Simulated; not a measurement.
All-electron atom: Ds in [Rn] 5f14 6d9 6f1 (a chosen configuration; the ground configuration is not known).

Calculated with a radial shooting solver on a logarithmic mesh with Libxc functionals: scalar-relativistic Kohn-Sham, PBEsol, spin-polarised, spherical densities, point nucleus; open shells are filled with parallel spins first (spin-orbit coupling, left out, can overturn this in heavy ions).

Energy parts (hartree):
total: -44791.1606
kinetic: 59319.2444
electron-nucleus: -119462.7329
Hartree: 16003.2669
exchange-correlation: -650.9390

Orbitals (lengths in bohr, moments of r in powers of bohr):
| orbital | occ. | eigenvalue (hartree) | <1/r> |
|---|---|---|---|
| 1s up | 1 | -6768.548 | 182.7 |
| 1s down | 1 | -6768.548 | 182.7 |
| 2s up | 1 | -1365.981 | 42.96 |
| 2s down | 1 | -1365.980 | 42.96 |
| 2p up | 3 | -1032.081 | 30.60 |
| 2p down | 3 | -1032.080 | 30.60 |
| 3s up | 1 | -363.9528 | 15.30 |
| 3s down | 1 | -363.9523 | 15.30 |
| 3p up | 3 | -274.8319 | 11.96 |
| 3p down | 3 | -274.8314 | 11.96 |
| 3d up | 5 | -220.1462 | 10.80 |
| 3d down | 5 | -220.1454 | 10.80 |
| 4s up | 1 | -102.8013 | 6.672 |
| 4s down | 1 | -102.8004 | 6.672 |
| 4p up | 3 | -74.02483 | 5.422 |
| 4p down | 3 | -74.02399 | 5.422 |
| 4d up | 5 | -53.21078 | 4.856 |
| 4d down | 5 | -53.20978 | 4.857 |
| 4f up | 7 | -33.58081 | 4.502 |
| 4f down | 7 | -33.57986 | 4.502 |
| 5s up | 1 | -26.16937 | 3.145 |
| 5s down | 1 | -26.16723 | 3.145 |
| 5p up | 3 | -16.66694 | 2.568 |
| 5p down | 3 | -16.66504 | 2.568 |
| 5d up | 5 | -9.16382 | 2.186 |
| 5d down | 5 | -9.16191 | 2.186 |
| 5f up | 7 | -2.29209 | 1.728 |
| 5f down | 7 | -2.28820 | 1.730 |
| 6s up | 1 | -4.64392 | 1.405 |
| 6s down | 1 | -4.63574 | 1.406 |
| 6p up | 3 | -2.19407 | 1.065 |
| 6p down | 3 | -2.17854 | 1.068 |
| 6d up | 5 | -0.46054 | 0.6926 |
| 6d down | 4 | -0.44051 | 0.6912 |
| 6f up | 1 | -0.01712 | 0.06492 |

The highest occupied level is 6f up at -0.466 eV. Spin moment in Bohr magnetons: 2. The density falls to 0.001 e/bohr^3 at r = 4.06 bohr.

Run time: the run behind this took 0.7 s of wall time on one thread (processor not recorded).
